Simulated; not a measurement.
Exchange energies: the exact (Fock) value of the Kohn-Sham orbitals and density-functional approximations, as 100 (|E| - |E exact|)/|E exact|, negative where the magnitude is too small. Species: Cu+ [Ar] 3d10; Os3+ [Xe] 4f14 5d5; Nb31+ [Ne]; He [He]; Ra [Rn] 7s2. Calculated with a radial shooting solver on a logarithmic mesh with Libxc functionals: non-relativistic Kohn-Sham, PBE, spin-polarised, spherical densities, point nucleus. Every spin shell is full or empty, so the densities are truly spherical. Functionals are evaluated on that one density, not self-consistently.

| functional | Cu+ | Os3+ | Nb31+ | He | Ra |
|---|---|---|---|---|---|
| exact (hartree) | -65.4632 | -316.204 | -66.4589 | -1.01337 | -401.304 |
| LDA | -5.71 | -3.84 | -8.17 | -13.63 | -3.69 |
| PBE | -0.03 | -0.28 | -1.02 | -0.82 | -0.38 |
| OPTX | +1.05 | +1.91 | -0.01 | +0.35 | +1.95 |
| SOGGA | -2.37 | -1.78 | -3.86 | -5.56 | -1.78 |
| B86b | +0.49 | +0.07 | -0.40 | +0.16 | -0.05 |
| G96 | +0.68 | +0.53 | -0.10 | +0.59 | +0.43 |
| EV93 | +0.64 | -0.42 | +0.69 | +5.36 | -0.58 |
| TPSS | +0.39 | -0.35 | -0.16 | +0.66 | -0.49 |
| MS2 | 0.00 | -0.61 | -0.31 | +0.90 | -0.71 |
| MVS | +0.26 | +0.12 | -0.31 | +0.74 | +0.02 |

Time and hardware: 5 timed runs behind this took 0.12 to 0.52 s of wall time each (median 0.28 s), on one thread (processor not recorded).
